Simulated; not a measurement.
Reactions of C$_{2}$H$_{7}$FSSi (`C[SiH](S)CF`).

Calculated with an electronic-structure code (gas phase, PBE0-D4/def2-TZVP geometries, no zero-point term in ΔE). CBS: MP2 limit from def2 TZ/QZ plus the TZ coupled-cluster correction, frozen cores. This one scheme is used for every species. DFT in def2-TZVPP. def2 core potentials past Kr. For Br, Ga, Ge, Se, Sn outer-core shells are correlated without core-valence functions, which leaves a few kJ/mol of doubt a bond. Scalar relativity is left out up to krypton. One conformer a species, not always the lowest.

| reaction | PBE-D4 (kcal/mol) | CCSD(T)/CBS(def2) (kcal/mol) |
| --- | --- | --- |
| `C[SiH](S)CF` + `N[SiH](F)Br` → `FC[SiH](F)S` + `C[SiH](N)Br` | 0.5 | 1.2 |
| `C[SiH](S)CF` + `[F][Sn][Cl]` → `C[SiH](F)CF` + `[SH][Sn][Cl]` | -14.8 | -17.1 |
| `C[SiH](S)CF` + H₂S → `C[SiH](S)CS` + H–F | -12.6 | -14.9 |
| `C[SiH](S)CF` + `[NH2][GaH][CH2]Cl` → `C[SiH](S)CCl` + `[NH2][GaH][CH2]F` | 0.2 | 0.5 |
| `C[SiH](S)CF` + `OCCCO` → `C[SiH](O)CF` + `OCCCS` | -13.4 | -16.7 |
| `C[SiH](S)CF` + `[OH][GeH]([SH])[SeH]` → `C[SiH](S)[SeH]` + `[OH][GeH]([SH])[CH2]F` | 2.4 | 1.4 |
| `C[SiH](S)CF` + `C=C(F)NC` → `CN[SiH](C)S` + `C=C(F)CF` | -13.1 | -17.6 |
| `C[SiH](S)CF` + `O=[CH][AlH][OH]` → `C[SiH](S)C=O` + `[OH][AlH][CH2]F` | -0.6 | 0.4 |
| `C[SiH](S)CF` + `CB(O)[SiH3]` → `C[SiH](O)S` + `CB([SiH3])CF` | 5.2 | 3.3 |

Largest T1 diagnostic: 0.016, for `[F][Sn][Cl]`.

Wall-clock times of runs on species here (2 to 14 atoms): PBE-D4/def2-TZVPP single point (28 runs), 0.2 to 3.7 s each on 2 to 4 threads; CCSD(T)/def2-TZVPP single point (28 runs), 0.25 s to 14 min each on 2 to 4 threads, plus one NVIDIA H100 GPU for one of the runs. They ran on various AMD EPYC, Arm Neoverse and Intel Xeon processors (where recorded). Some hosts and some GPUs were shared with other jobs. The program was a development build.
